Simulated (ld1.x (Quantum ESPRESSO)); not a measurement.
# Plane-wave convergence, TM potential for iron (Fe)

Fe, norm-conserving Troullier–Martins (Kleinman–Bylander form), made with ld1.x (Quantum ESPRESSO) 7.5 (PBE, scalar-relativistic). Core [Ne], reference 3s2 3p6 3d6 4s1.5 4p0.5. Waves: 3p (bound): rc 0.80 bohr; 3d (bound): rc 1.50 bohr; 3s (bound): rc 1.15 bohr. Local part: the s channel. Core correction: none.

Occupied shells without a wave of their own: 4p, 4s. They enter only through the test configuration that unscreens the potential.

The pseudo-atom Hamiltonian at the reference potential is diagonalised in spherical Bessel functions j_l(qr) that vanish at 20 bohr, with q² up to the cutoff. All-electron valence levels (Ry): 3p -4.4802, 4p -0.1289, 3d -0.6165, 3s -6.9771, 4s -0.4309.

Q: How do the lowest levels (Ry) of each channel move with the cutoff, and are there ghosts?

A:

```csv
cutoff (Ry),p #1,p #2,p #3,d #1,d #2,s #1,s #2,f #1,f #2,Σ f·Δε (mRy)
8,-1.6893,-0.0414,0.0570,0.0363,0.1157,-6.2590,-0.3524,0.0944,0.2172,22310.7
21,-3.6749,-0.0970,0.0342,0.0329,0.1026,-6.8207,-0.4552,0.0944,0.2172,9071.4
50,-4.4534,-0.1306,0.0266,-0.2927,0.0421,-6.9554,-0.4608,0.0944,0.2172,2152.5
90,-4.4658,-0.1317,0.0264,-0.6095,0.0403,-6.9716,-0.4633,0.0944,0.2172,140.3
180,-4.4798,-0.1326,0.0262,-0.6164,0.0403,-6.9769,-0.4635,0.0944,0.2172,3.3
350,-4.4802,-0.1326,0.0262,-0.6165,0.0403,-6.9770,-0.4635,0.0944,0.2172,0.0
400,-4.4802,-0.1326,0.0262,-0.6165,0.0403,-6.9770,-0.4635,0.0944,0.2172,0.0
```

Result: no extra level below or beside the all-electron valence levels (p, d, s, f tested); 10 mRy is reached at 160 Ry and 1 mRy at 260 Ry.

The potential misses its own reference levels by up to 0.4 eV. Its largest configuration-test error is -2274 meV.

Run time: the run behind this needed 2.7 s on one thread (processor not recorded).
